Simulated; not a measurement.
Results of a calculation; reference values are marked as such.
Cr, configuration [Ar] 3d5 4s0.75 5s0.25 (fractional occupations, a model configuration). Level of theory: scalar-relativistic Kohn-Sham, r2SCAN, spin-polarised, spherical densities, finite nucleus; open shells are filled with parallel spins first; meta-GGA in the generalised Kohn-Sham scheme; Fermi nuclear charge, rms radius 3.6452 fm (a radial shooting solver on a logarithmic mesh with Libxc functionals).

Normalised radial functions P(r) = r R(r), r in bohr:

r	3s up	3p up	4s up
0.005319	0.1249	0.0044	0.0329
0.007267	0.1617	0.0079	0.0426
0.009928	0.2054	0.0140	0.0541
0.01356	0.2539	0.0248	0.0669
0.01853	0.3019	0.0432	0.0795
0.02531	0.3384	0.0738	0.0891
0.03458	0.3456	0.1226	0.0909
0.04725	0.2985	0.1959	0.0783
0.06455	0.1710	0.2963	0.0445
0.08818	-0.0477	0.4159	-0.0134
0.1205	-0.3263	0.5243	-0.0868
0.1646	-0.5623	0.5600	-0.1479
0.2248	-0.5938	0.4396	-0.1524
0.3072	-0.2864	0.1062	-0.0646
0.4196	0.3185	-0.3951	0.0996
0.5733	0.9315	-0.8783	0.2455
0.7832	1.1754	-1.0944	0.2424
1.07	0.9440	-0.9443	0.0395
1.462	0.5080	-0.5864	-0.2692
1.997	0.1772	-0.2568	-0.5254
2.728	0.0369	-0.0747	-0.6108
3.727	0.0041	-0.0132	-0.4994
5.092	0.0002	-0.0012	-0.2844
6.956	0.0000	0.0000	-0.1090
9.503	0.0000	0.0000	-0.0294
12.98	0.0000	0.0000	-0.0026
17.74	0.0000	0.0000	-0.0001
24.23	0.0000	0.0000	0.0000
33.1	0.0000	0.0000	0.0000

3s up: eigenvalue -78.829 eV, 2 radial nodes at r = 0.0831, 0.361 bohr, <r> = 0.903 bohr, 90 % of the charge inside 1.35 bohr. 3p up: eigenvalue -49.131 eV, 1 radial node at r = 0.330 bohr, <r> = 0.968 bohr, 90 % of the charge inside 1.50 bohr. 4s up: eigenvalue -5.419 eV, 3 radial nodes at r = 0.0828, 0.351, 1.12 bohr, <r> = 3.21 bohr, 90 % of the charge inside 4.86 bohr.

Run time: the calculation behind this took 0.26 s of wall time on one thread (processor not recorded).
